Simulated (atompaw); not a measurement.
## Pseudopotential generation for molybdenum (Mo): PAW (atompaw), PBE, scalar-relativistic.

Input for atompaw 4.2.0.5:

```
Mo 42
GGA-PBE scalarrelativistic loggrid 1500 logderivrange -7 5 301
5 5 4 0 0 0
5 0 0.75
5 1 0.25
4 2 5
0 0 0
c
c
c
v
v
c
c
v
v
c
v
2
2.20 1.90 1.55 1.15
n
n
y
0.5
n
bloechl besselshape
3 0 troulliermartins
PWSCFOUT
UPFDX 0.0125d0 UPFXMIN -7.d0 UPFZMESH 42.d0
END
```

Command:

```bash
atompaw < Mo.input > Mo.log
```

The program printed (summary file):

```
Completed calculations for Mo (AE)

 Exchange-correlation type: GGA, Perdew-Burke-Ernzerhof

 Radial integration grid is logarithmic
 r0 =   2.0453037E-04 h =   8.5902757E-03   n =      1500 rmax =   8.0000000E+01

 Scalar relativistic calculation

 AEatom converged in  35 iterations
   nz     =  42.00
   delta  =       7.059846208995E-16

 All Electron Orbital energies:
  n  l      occupancy      energy
  1  0      2.0000000E+00 -1.4569671E+03
  2  0      2.0000000E+00 -2.0579450E+02
  3  0      2.0000000E+00 -3.5050276E+01
  4  0      2.0000000E+00 -4.7559639E+00
  5  0      7.5000000E-01 -3.1847809E-01
  2  1      6.0000000E+00 -1.8397553E+02
  3  1      6.0000000E+00 -2.7899673E+01
  4  1      6.0000000E+00 -2.8554757E+00
  5  1      2.5000000E-01 -9.1567864E-02
  3  2      1.0000000E+01 -1.6267303E+01
  4  2      5.0000000E+00 -3.0099073E-01

 Total energy
   Total                    :    -8097.18251668567518

 ---
 Completed calculations for Mo (SC)

 Exchange-correlation type: GGA, Perdew-Burke-Ernzerhof

 Radial integration grid is logarithmic
 r0 =   2.0453037E-04 h =   8.5902757E-03   n =      1500 rmax =   8.0000000E+01

 Scalar relativistic calculation

 SCatom converged in   4 iterations
   nz     =  42.00
   delta  =       3.646681840076E-16

 Valence Electron Orbital energies:
  n  l      occupancy      energy
   4  0      2.0000000E+00 -4.7559639E+00
   5  0      7.5000000E-01 -3.1847810E-01
   4  1      6.0000000E+00 -2.8554757E+00
   5  1      2.5000000E-01 -9.1567863E-02
   4  2      5.0000000E+00 -3.0099073E-01

 Total energy
   Total                    :    -8097.18251668925677
   Valence                  :     -363.05283597246455

 PAW parameters:
       lmax =            2
         rc =    2.2060448327166613
        irc =         1082
   rc_shape =    1.9062767211501774
    rc_vloc =    1.5510944778033888
    rc_core =    1.1581763951520421
   Vloc: Norm-conserving Troullier-Martins with l= 3;e=   0.0000E+00
   Projector type: Bloechl + Gram-Schmidt ortho.
   Bessel compensation charge shape zeroed at   1.9063E+00

 Number of basis functions     6
 No.   n  nodes  l      Energy         Cp coeff         Occ
  1    4    3    0   -0.4755964E+01 -0.1807285E+02  0.2000000E+01
  2    5    4    0   -0.3184781E+00 -0.2227634E+02  0.7500000E+00
  3    4    2    1   -0.2855476E+01 -0.1131067E+02  0.6000000E+01
  4    5    3    1   -0.9156786E-01 -0.1407928E+02  0.2500000E+00
  5    4    1    2   -0.3009907E+00 -0.5094356E+01  0.5000000E+01
  6  999    2    2    0.5000000E+00  0.1924169E+02  0.0000000E+00

 Eigenvalues of overlap operator (in the basis of projectors):
    1        1.44623968E-02
    2        1.77255462E-02
    3        1.38865109E-01
    4        3.21621569E-01
    5        5.00644252E+00
    6        7.33135359E+00

 Orbital leakage outside PAW augmentation regions
   orb  is_core?  %out_of_sphere
   1 0    T           0.00
   2 0    T           0.00
   3 0    T           0.00
   4 0    F           1.11
   5 0    F          87.59
   2 1    T           0.00
   3 1    T           0.00
   4 1    F           3.45
   5 1    F          96.89
   3 2    T           0.00
   4 2    F          32.29

 Summary of PAW energies
   Total valence energy     :   -363.05282174367551
   Smooth energy            :   -294.47335696023345
   One center               :    -68.57946478344206
   Smooth kinetic           :    201.80567092281822
   Vloc energy              :   -417.10364589142659
   Smooth exch-corr         :    -91.78123684571156
   One-center xc            :   -155.11137680309284

  Detected negative values for pseudo core + nhat
    which may cause trouble
  Please try reducing rc_core and or adjusting compensation charge shape
```

The run took about 14 s on one core of a shared server CPU.
